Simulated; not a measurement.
`OC(O)=CF` and `O/C(=C\F)[SiH2]F` differ in one atom or group.

PBE0-D4/def2-TZVP geometries, multiplicity 1. Each molecule was computed in one conformer, which needn't be the lowest.

```csv
property,`OC(O)=CF`
HOMO energy (PBE0/def2-TZVPP) / eV,-6.27
LUMO energy (PBE/def2-TZVPP) / eV,0.05
size of the dipole moment (ωB97M-V/def2-TZVPP) / D,1.37
size of the dipole moment (PBE/def2-TZVPP) / D,1.38
HOMO–LUMO gap (ωB97M-V/def2-TZVPP) / eV,10.98
HOMO–LUMO gap (PBE0/def2-TZVPP) / eV,7.24
```

Problem. What does the change do to each property? (Estimate.)

Solution. The calculation gave: 
```csv
property,`O/C(=C\F)[SiH2]F`,shift
HOMO energy (PBE0/def2-TZVPP) / eV,-7.09,-0.82
LUMO energy (PBE/def2-TZVPP) / eV,-1.21,-1.26
size of the dipole moment (ωB97M-V/def2-TZVPP) / D,0.54,-0.83
size of the dipole moment (PBE/def2-TZVPP) / D,0.71,-0.67
HOMO–LUMO gap (ωB97M-V/def2-TZVPP) / eV,10.80,-0.18
HOMO–LUMO gap (PBE0/def2-TZVPP) / eV,6.81,-0.43
```

With PBE0 the HOMO falls by 0.82 eV and the LUMO falls by 1.25 eV, so the gap narrows by about 0.43 eV. PBE moves the HOMO by -0.85 eV and ωB97M-V by -0.78 eV. Dipoles are sizes alone; their direction can turn.

Positive LUMOs are unbound, so they and the gaps depend on the basis.

Wall times of runs on species here (8 to 10 atoms): PBE0-D4/def2-TZVPP single point (2 runs), 1.6 to 2.4 s each on 2 to 4 threads; PBE0-D4/def2-TZVP vibrational analysis, 64 s on 2 threads. They ran on Arm Neoverse V2 or Intel Xeon Platinum 8581C. The hosts were shared, and the program was a development build.
